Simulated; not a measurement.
Initial-state core-level shifts of the neptunium ion Np+ when its valence configuration changes from [Rn] 5f4 6d1 7s1. Calculated with a radial shooting solver on a logarithmic mesh with Libxc functionals: Dirac Kohn-Sham, PBE, spin-unpolarised, spherical densities, finite nucleus; open shells fill j = l - 1/2 first; Fermi nuclear charge, rms radius 5.7436 fm. Shifts are changes of the shell-averaged eigenvalues in eV (positive: less bound); the change of the density at the nucleus, which sets a Mossbauer isomer shift, is in e/bohr^3, on a base of 6.755e+06.

| valence | 2s | 3p | 4p | 4f | density at nucleus |
|---|---|---|---|---|---|
| 5f5 7s1 | +4.168 | +4.461 | +4.422 | +4.450 | -105.7 |
| 5f4 6d1.5 7s0.5 | +0.701 | +0.688 | +0.687 | +0.686 | -105.3 |
| 5f5 7p1 | +3.213 | +3.514 | +3.472 | +3.501 | -271.2 |
| 5f3.5 6d1.5 7s1 | -2.306 | -2.480 | -2.449 | -2.466 | +60.0 |
| 5f4 6d1 7p1 | -0.963 | -0.961 | -0.964 | -0.963 | -179.2 |
| 5f3 6d1.5 7s1.5 | -5.561 | -5.913 | -5.838 | -5.873 | +247.0 |
| 5f4 7p2 | -3.421 | -3.386 | -3.385 | -3.383 | -144.3 |
| 5f4 7s1 7p1 | -2.483 | -2.451 | -2.448 | -2.446 | +47.0 |
| 5f3 6d2 7s1 | -4.731 | -5.096 | -5.026 | -5.061 | +123.9 |

Run times: 10 timed runs behind this took 0.17 to 0.19 s of wall time each (median 0.18 s), on one thread (processor not recorded).
